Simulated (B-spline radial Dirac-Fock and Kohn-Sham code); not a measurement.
Binding energies of Ac⁷¹⁺

System: the Ac⁷¹⁺ ion in the configuration [Ne] 3s2 3p6; nuclear rms radius 5.6697 fm (A = 227).

Calculated with a radial atomic solver, using ΔSCF Dirac-Fock with Breit, self-energy and vacuum polarisation, finite nucleus, configuration average. No correlation. Energies are counted from the vacuum level.

All terms are in eV, carry their sign (relaxation lowers the binding energy) and add up to the binding energy; ⟨r⟩ is the mean radius of the orbital in the initial state.

```tsv
subshell	−ε (Koopmans)	relaxation	Gaunt	retardation	QED	binding energy	⟨r⟩ (bohr)
1s	113534.8	-39.87	-476.87	46.21	-228.00	112836.3	0.014
2s	25837.4	-9.02	-56.81	4.16	-37.73	25738.0	0.059
2p1/2	25123.8	-12.30	-91.37	7.50	-2.64	25025.0	0.048
2p3/2	21815.4	-9.19	-57.35	12.78	-5.00	21756.7	0.057
3s	10149.9	-1.14	-13.98	1.40	-10.12	10126.1	0.146
3p1/2	9859.0	-1.48	-22.71	2.22	-1.15	9835.9	0.136
3p3/2	8986.3	-1.09	-14.69	3.87	-1.68	8972.7	0.151
```

For the deepest level, K (1s), the Breit terms make up -0.382 % of the binding energy, QED -0.202 % and orbital relaxation -0.035 %.

Going to the tabulated ground configuration of the next ion removes an electron from M3 (3p3/2), computed at 8972.7 eV. NIST lists 8970 ± 60 eV as the ionisation energy of this species (theoretical), -2.69 eV from the computed value, within the stated uncertainty.
